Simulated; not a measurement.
Tuning the range parameter of LC-ωPBE so that −HOMO meets the ionisation energy; basis def2-SVP. System: cis-Ti(OMe)2(fmdMe)2 (C₈H₂₀N₄O₂Ti). Total charge 0; singlet. Geometry: PBE-D4/def2-SVP. The ionised state is a doublet.

Geometry of the singlet:

Cartesian coordinates in Å:
```
Ti -0.479 -0.495 0.027
O 0.481 -1.943 0.522
C 1.705 -2.354 1.036
H 2.106 -3.217 0.454
H 1.606 -2.687 2.096
H 2.462 -1.537 0.994
O -2.080 -1.290 -0.187
C -2.618 -2.575 -0.120
H -1.852 -3.311 0.221
H -3.000 -2.899 -1.116
H -3.476 -2.606 0.591
N 1.504 0.550 -0.502
C 2.592 1.378 -0.078
C 1.141 0.447 -1.759
N 0.001 -0.223 -1.968
C -0.571 -0.445 -3.265
H 2.232 2.241 0.531
H 3.173 1.798 -0.934
H 3.305 0.819 0.570
H 1.716 0.905 -2.607
H -0.614 -1.528 -3.521
H 0.014 0.065 -4.066
H -1.614 -0.063 -3.316
N -0.426 0.430 1.928
C 0.073 0.241 3.259
C -0.753 1.615 1.421
N -1.093 1.581 0.146
C -1.321 2.750 -0.648
H -0.519 -0.520 3.813
H 0.043 1.186 3.850
H 1.128 -0.115 3.256
H -0.715 2.561 2.023
H -0.529 2.869 -1.425
H -1.329 3.681 -0.034
H -2.290 2.690 -1.190
```

```csv
ω (1/bohr),HOMO (eV),LUMO (eV),vertical IE (eV),HOMO + IE (eV)
0.15,-6.41,0.04,6.83,0.42
0.2,-6.88,0.45,6.98,0.10
0.3,-7.59,0.98,7.23,-0.36
```

(1) Estimate the row for 0.1 bohr⁻¹.

(2) Where does the tuning condition hold?

Results:

(1) 
```tsv
ω (1/bohr)	HOMO (eV)	LUMO (eV)	vertical IE (eV)	HOMO + IE (eV)
0.1	-5.83	-0.49	6.71	0.87
```

(2) Near ω = 0.22 bohr⁻¹, by linear interpolation.

Run times: 8 timed runs behind this (inputs of 35 atoms) took 4.7 to 9.1 s of wall time each (median 6.3 s), on one NVIDIA H100 GPU, with 2 threads of AMD EPYC 7R13. Launch command: `dft run in.yaml --threads 2 --pin off --events-out ev --progress --plain --max-ram 31744MiB --backend cuda --devices 0, --max-vram 18GiB`. The hosts and some GPUs were shared, so the times are rough. The program was a development build.
